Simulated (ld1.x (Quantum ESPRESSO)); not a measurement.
## astatine (At): TM pseudisation with LDA (PZ), scalar-relativistic reference atom.

```json
{
  "Element": "astatine",
  "Generator": "ld1.x (Quantum ESPRESSO) 7.5",
  "Type": "norm-conserving Troullier–Martins (Kleinman–Bylander form)",
  "Functional": "LDA (PZ)",
  "Relativity": "scalar-relativistic",
  "Frozen core": "[Xe]",
  "Valence charge": "31",
  "Reference configuration": "4f14 5d10 6s2 6p5",
  "Partial waves": "6p (bound): rc 1.75 bohr; 5d (bound): rc 1.30 bohr; 4f (bound): rc 0.65 bohr; 6s (bound): rc 1.65 bohr",
  "Local potential": "the s channel",
  "Core correction": "none"
}
```

**Question.** Does the generator finish with these settings?

**Answer.** No. ld1.x (Quantum ESPRESSO) 7.5 stopped with "run_pseudo: Errors in PS-KS equation": the pseudo-atom solver did not find the valence states with the expected number of nodes, which is the usual sign of a ghost state. Before that it printed "Warning: n=4, l=3 expected 0 nodes, found 1".

Timing: the calculation behind this lasted 0.45 s of wall time on one thread (processor not recorded).
